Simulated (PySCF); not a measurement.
## Polarisability and C₆ of Am²⁺ (americium, charge +2)

[Rn] 5f7, high-spin 8S determinant. Calculation: PySCF 2.14, in ANO-RCC-VTZP (9s8p6d4f2g1h, 120 functions); the spin-free X2C one-electron Hamiltonian (Gaussian nucleus). Coupled (time-dependent) response in atomic units; α is the mean over directions. The basis has no added diffuse functions, which lowers α and C₆.

```tsv
method	mean α (bohr³)	C₆ (like pair)	S(−4)
MN15	13.43	86.26	285.0
```

S(−4) is the Cauchy moment in α(ω) = α(0) + S(−4) ω² + …

α(iu) at MN15:

```tsv
u (hartree)	α(iu) (bohr³)
0	13.43
0.0500	12.80
0.100	11.55
0.200	9.614
0.300	8.566
0.500	7.301
0.750	6.108
1.00	5.125
1.50	3.678
2.00	2.734
3.00	1.664
5.00	0.8006
```

A single London oscillator, α(iu) = α/(1 + u²/ω²), gives C₆ = (3/4) ω α². Matching the computed C₆ needs ω = 4 × 86.26 / (3 × 13.43²) = 0.638 hartree.

For an ion, C₆ is the dispersion term alone; charge-induced terms of lower order in 1/R come first.

Spin-orbit coupling, which splits the p, d and f shells strongly at this Z, is absent.

The PySCF run behind this took 3.4 min (wall time) on one thread of Arm Neoverse N1. The host was shared with other jobs, which can slow a run. Work shared with other runs, such as the integrals, isn't counted.
